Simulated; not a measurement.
The numbers below are computed, except where a source is named.
Tc+, 42 electrons, occupied as [Ar] 3d10 4s2 4p5 4d6 5s1 (not the ground configuration).

Code: a radial shooting solver on a logarithmic mesh with Libxc functionals. Model: Dirac Kohn-Sham, revPBE, spin-unpolarised, spherical densities, finite nucleus; open shells are shared between the two j in proportion to 2j + 1; Fermi nuclear charge, rms radius 4.4112 fm.

Energy parts (eV):
part                       energy
total                 -116591.938
kinetic                121106.589
electron-nucleus      -281336.413
Hartree                 47130.381
exchange-correlation    -3492.495

Orbitals (lengths in bohr, moments of r in powers of bohr; <r^-3> diverges for s and p1/2):
orbital     occ.  eigenvalue (eV)  <r^-3>  small-component weight
1s1/2          2        -20870.03       -                2.46e-02
2s1/2          2        -2985.787       -                5.08e-03
2p1/2          2        -2753.898       -                5.08e-03
2p3/2          4        -2635.630    2594                4.91e-03
3s1/2          2        -528.6873       -                1.37e-03
3p1/2          2        -439.5573       -                1.32e-03
3p3/2          4        -419.7757   440.0                1.27e-03
3d3/2          4        -262.1950   64.99                1.15e-03
3d5/2          6        -258.3918   61.81                1.14e-03
4s1/2          2         -82.5175       -                3.22e-04
4p1/2    1.66667         -56.3823       -                2.74e-04
4p3/2    3.33333         -53.3990   66.45                2.62e-04
4d3/2        2.4         -15.1742   5.490                1.47e-04
4d5/2        3.6         -14.8622   5.177                1.45e-04
5s1/2          1         -11.4632       -                4.50e-05

The highest occupied level is 5s1/2 at -11.463 eV. The electron density at the nucleus is 1.002e+05 e/bohr^3. Summed over all electrons, <r^2> = 43.37 bohr^2, which gives a Langevin (diamagnetic) susceptibility term of -34.3 x 10^-6 cm^3/mol. The density falls to 0.001 e/bohr^3 at r = 4.19 bohr.

Time and hardware: the calculation behind this needed 0.16 s on one thread (processor not recorded).
